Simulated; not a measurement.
Species: neutral curium. Configuration: [Hg] 5f7 6p5.75 6d1 7s2 7p0.25 (fractional occupations, a model configuration).

Calculated with a radial shooting solver on a logarithmic mesh with Libxc functionals: Dirac Kohn-Sham, PBE, spin-unpolarised, spherical densities, point nucleus; open shells are shared between the two j in proportion to 2j + 1.

Energy parts (eV):
part                       energy
total                  -853516.07
kinetic                1074961.43
electron-nucleus      -2230154.86
Hartree                 315785.72
exchange-correlation    -14108.36

Orbitals (lengths in bohr, moments of r in powers of bohr; <r^-3> diverges for s and p1/2; r(max) is where P^2 peaks; r(90%) holds 90 % of the orbital's charge):
| orbital | occ. | eigenvalue (eV) | <1/r> | <r^-3> | r(90%) | r(max) | small-component weight |
|---|---|---|---|---|---|---|---|
| 1s1/2 | 2 | -128644.2 | 133.4 | - | 0.0238 | 0.007484 | 1.41e-01 |
| 2s1/2 | 2 | -24423.48 | 34.02 | - | 0.0839 | 0.04538 | 3.36e-02 |
| 2p1/2 | 2 | -23572.16 | 33.86 | - | 0.0724 | 0.03200 | 3.37e-02 |
| 2p3/2 | 4 | -18827.53 | 23.94 | 41290 | 0.0868 | 0.04148 | 2.79e-02 |
| 3s1/2 | 2 | -6252.276 | 12.30 | - | 0.204 | 0.1284 | 1.16e-02 |
| 3p1/2 | 2 | -5867.279 | 12.17 | - | 0.196 | 0.1186 | 1.15e-02 |
| 3p3/2 | 4 | -4761.643 | 9.546 | 10440 | 0.223 | 0.1373 | 9.84e-03 |
| 3d3/2 | 4 | -4166.470 | 9.450 | 1865 | 0.199 | 0.1053 | 9.74e-03 |
| 3d5/2 | 6 | -3948.024 | 8.946 | 1398 | 0.206 | 0.1102 | 9.33e-03 |
| 4s1/2 | 2 | -1636.089 | 5.272 | - | 0.427 | 0.2853 | 4.28e-03 |
| 4p1/2 | 2 | -1460.828 | 5.152 | - | 0.429 | 0.2809 | 4.17e-03 |
| 4p3/2 | 4 | -1166.383 | 4.251 | 2820 | 0.482 | 0.3167 | 3.52e-03 |
| 4d3/2 | 4 | -891.8801 | 4.075 | 477.4 | 0.486 | 0.3038 | 3.30e-03 |
| 4d5/2 | 6 | -838.6056 | 3.898 | 347.8 | 0.502 | 0.3139 | 3.15e-03 |
| 4f5/2 | 6 | -477.1984 | 3.647 | 88.18 | 0.501 | 0.2643 | 2.81e-03 |
| 4f7/2 | 8 | -462.8147 | 3.580 | 82.05 | 0.509 | 0.2686 | 2.75e-03 |
| 5s1/2 | 2 | -373.6777 | 2.368 | - | 0.865 | 0.5860 | 1.43e-03 |
| 5p1/2 | 2 | -303.5629 | 2.254 | - | 0.903 | 0.6006 | 1.33e-03 |
| 5p3/2 | 4 | -230.2637 | 1.914 | 698.8 | 1.02 | 0.6732 | 1.10e-03 |
| 5d3/2 | 4 | -128.2667 | 1.695 | 99.94 | 1.15 | 0.7191 | 8.93e-04 |
| 5d5/2 | 6 | -117.3277 | 1.627 | 71.62 | 1.19 | 0.7422 | 8.42e-04 |
| 5f5/2 | 3 | -8.6577 | 1.109 | 9.102 | 1.93 | 0.9094 | 4.23e-04 |
| 5f7/2 | 4 | -7.2523 | 1.077 | 8.201 | 2.00 | 0.9275 | 4.02e-04 |
| 6s1/2 | 2 | -56.9581 | 0.9987 | - | 1.91 | 1.233 | 3.54e-04 |
| 6p1/2 | 1.91667 | -36.1949 | 0.8859 | - | 2.16 | 1.339 | 2.83e-04 |
| 6p3/2 | 3.83333 | -24.2201 | 0.7389 | 107.4 | 2.53 | 1.539 | 2.07e-04 |
| 6d3/2 | 0.4 | -3.0557 | 0.4495 | 6.143 | 4.63 | 2.135 | 7.47e-05 |
| 6d5/2 | 0.6 | -2.4247 | 0.4153 | 3.935 | 5.06 | 2.271 | 6.34e-05 |
| 7s1/2 | 2 | -4.9937 | 0.3355 | - | 5.50 | 3.199 | 4.21e-05 |
| 7p1/2 | 0.0833333 | -1.9246 | 0.2496 | - | 7.58 | 4.074 | 2.20e-05 |
| 7p3/2 | 0.166667 | -1.2057 | 0.2044 | 6.196 | 9.28 | 4.878 | 1.47e-05 |

The highest occupied level is 7p3/2 at -1.206 eV. The density falls to 0.001 e/bohr^3 at r = 5.27 bohr. Summed over all electrons, <r^2> = 103.6 bohr^2, which gives a Langevin (diamagnetic) susceptibility term of -82.1 x 10^-6 cm^3/mol.

Cost: the calculation behind this took 0.37 s on one thread (processor not recorded).
